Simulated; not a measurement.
`BB[SiH2]O` + `O[SiH](Cl)Cl` → `O[SiH2]O[SiH](Cl)Cl` + `BB`  (cleavage of the Si–B bond)

Program: an electronic-structure code. Geometries: PBE0-D4/def2-TZVP. ΔE: electronic, gas phase. CBS: MP2 limit from def2 TZ/QZ plus the TZ coupled-cluster correction, frozen cores. This one scheme is used for every species. DFT in def2-TZVPP. B3LYP here is the variant with VWN-RPA as its local correlation; programs differ in this. Each species was taken in one conformer, which may not be the lowest. Close contacts that the SMILES don't draw, and that count in the energies: H···B 1.34 Å in `BB[SiH2]O`.

```json
{"level": "PBE-D4", "ΔE (kcal/mol)": "-18.7", "difference from CCSD(T)/CBS": "9.8"}
{"level": "r2SCAN", "ΔE (kcal/mol)": "-25.0", "difference from CCSD(T)/CBS": "3.5"}
{"level": "PBE0", "ΔE (kcal/mol)": "-22.7", "difference from CCSD(T)/CBS": "5.8"}
{"level": "B3LYP", "ΔE (kcal/mol)": "-32.6", "difference from CCSD(T)/CBS": "-4.1"}
{"level": "MP2/def2-TZVPP", "ΔE (kcal/mol)": "-27.7", "difference from CCSD(T)/CBS": "0.8"}
{"level": "CCSD/def2-TZVPP", "ΔE (kcal/mol)": "-33.5", "difference from CCSD(T)/CBS": "-5.0"}
{"level": "SCS-MP2/def2-QZVPP", "ΔE (kcal/mol)": "-32.7", "difference from CCSD(T)/CBS": "-4.2"}
{"level": "HF/CBS(def2)", "ΔE (kcal/mol)": "-54.7", "difference from CCSD(T)/CBS": "-26.2"}
{"level": "MP2/CBS(def2)", "ΔE (kcal/mol)": "-26.6", "difference from CCSD(T)/CBS": "1.9"}
{"level": "CCSD/CBS(def2)", "ΔE (kcal/mol)": "-32.4", "difference from CCSD(T)/CBS": "-3.9"}
{"level": "CCSD(T)/CBS", "ΔE (kcal/mol)": "-28.5", "difference from CCSD(T)/CBS": "0"}
```

Largest T1 diagnostic among the species: 0.012.

In def2-TZVPP, CCSD(T) changes the Hartree–Fock value by +24.6 kcal/mol (the triples alone add +3.9 kcal/mol) and MP2 changes it by +26.5 kcal/mol. The D4 term adds −0.8 kcal/mol with B3LYP and −0.6 kcal/mol with PBE0; it sums over pairs of atoms, weighted by their polarisabilities, and B3LYP, whose exchange is more repulsive, gets the larger term.

CCSD(T)/CBS has its own doubt, a few kJ/mol and more with outer-core shells, so smaller differences from it don't rank the levels.

Wall-clock times of runs on species here (6 to 10 atoms): PBE-D4/def2-TZVPP single point (4 runs), 0.8 to 10 s each on 2 threads, plus one NVIDIA H100 GPU for one of the runs; MP2/def2-QZVPP single point (3 runs), 3.2 to 19 s each on 2 threads, plus one NVIDIA H100 GPU for one of the runs; CCSD(T)/def2-TZVPP single point (4 runs), 2.3 to 75 s each on 2 threads, plus one NVIDIA H100 GPU for 2 of the runs; CCSD(T)/def2-QZVPP single point, 1.9 min on one NVIDIA H100 GPU, with 2 threads. They ran on various AMD EPYC and Arm Neoverse processors (where recorded). Some hosts and some GPUs were shared, and the program was a development build.
